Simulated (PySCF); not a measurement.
**Substituent effects on chemical shifts**

Parent skeleton `[NH2:1][SiH:2]([PH2:3])[CH2:4][CH2:5][SiH3:6]`; one hydrogen on atom 2 is replaced by X. Hydrogens on one atom are averaged.

- GIAO PBE0/pcSseg-1 shieldings
- geometry: GFN2-xTB
- code: PySCF 2.14.0 with density-fitted response routines
- in vacuum, non-relativistic, one computed conformer, one averaged value for each set of equivalent atoms

Shifts are taken against calculated references (same method and geometry level): $^{15}$N (267.73 ppm) vs NH3; $^{29}$Si (349.16 ppm) and $^{13}$C (186.93 ppm) and $^{1}$H (31.72 ppm) vs TMS; $^{31}$P (318.38 ppm) vs H3PO4.

**Question.** Give δ (ppm) for X = CH2CN, CH3, NHCH3, ethynyl, CH2SiH3, NH2, C2H5.

**Answer.** 
| X | SMILES | N1 | Si2 | P3 | C4 | C5 | Si6 | H(P3) | H(C4) | H(C5) |
| --- | --- | --- | --- | --- | --- | --- | --- | --- | --- | --- |
| CH2CN | N#CC[Si@@](N)(P)CC[SiH3] | 21.6 | 13.3 | -305.7 | 16.6 | 5.8 | -66.2 | 1.30 | 0.56 | 0.93 |
| CH3 | C[Si@](N)(P)CC[SiH3] | 23.3 | 14.0 | -284.1 | 17.9 | 6.0 | -66.3 | 0.82 | 0.60 | 0.69 |
| NHCH3 | CN[Si@@](N)(P)CC[SiH3] | 28.0 | 1.7 | -295.8 | 16.2 | 5.5 | -66.8 | 0.89 | 0.47 | 0.69 |
| ethynyl | C#C[Si@@](N)(P)CC[SiH3] | 30.5 | -15.5 | -281.0 | 18.7 | 5.3 | -68.0 | 1.27 | 1.10 | 0.95 |
| CH2SiH3 | N[Si@@](P)(C[SiH3])CC[SiH3] | 21.2 | 12.5 | -305.2 | 16.7 | 3.4 | -66.9 | 0.99 | 0.64 | 0.95 |
| NH2 | N[Si](N)(P)CC[SiH3] | 34.5 | 3.3 | -289.1 | 17.9 | 5.4 | -66.3 | 0.91 | 0.52 | 0.58 |
| C2H5 | CC[Si@](N)(P)CC[SiH3] | 20.3 | 17.5 | -293.1 | 13.5 | 4.7 | -66.5 | 0.88 | 0.47 | 0.84 |

**Question.** Which position responds most, and to which substituents?

**Answer.** Si2: from -15.5 ppm with ethynyl to 17.5 ppm with C2H5.

Experimental scales use liquid or dissolved standards, which lie at an offset from isolated NH3 (liquid NH3: subtract about 20 ppm) and H3PO4. Unscaled 15N shifts of sp2 nitrogen come out 20 to 40 ppm too high even then.

Timing: 7 timed runs behind this (PBE0/pcSseg-1 NMR shielding; inputs of 20 to 24 atoms) needed 74 s to 1.8 min of wall time each (median 95 s), on one thread of Arm Neoverse N1. The hosts were shared with other jobs.
